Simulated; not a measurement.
The input (input.yaml):

```yaml
crystal:
  periodic: [false, false, false]
  atoms:
    - { symbol: Li, position_ang: [-1.2731, 2.4404, 0.09706] }
    - { symbol: "N", position_ang: [-0.21811, 1.26626, -0.60065] }
    - { symbol: C, position_ang: [-0.3197, 0.19003, 0.26681] }
    - { symbol: Si, position_ang: [-1.48163, -0.00289, 1.59167] }
    - { symbol: H, position_ang: [0.39459, 1.00308, -1.36356] }
    - { symbol: H, position_ang: [0.24775, -0.69233, -0.06272] }
    - { symbol: H, position_ang: [-2.11828, 1.17825, 2.15208] }
    - { symbol: H, position_ang: [-1.28595, -1.09941, 2.52455] }
basis:
  gaussian: { orbitals: def2-SVP }
hamiltonian:
  xc: b3lyp
  dispersion: d4
relax:
  f_tol: 0.015
  max_steps: 40
output:
  orbitals: {}
```

Launched with:

```bash
$ dft run input.yaml --threads 1 --pin off --max-ram 2048MiB --backend cpu --events-out ev --progress --plain --runs-dir out
```

Hardware: 1 thread of Intel(R) Xeon(R) Platinum 8488C (Sapphire Rapids) (shared host).

Problem. Roughly how long does this run take, and how much memory?

Solution. 34 s, with a peak of 0.17 GiB, for 14 ionic steps.
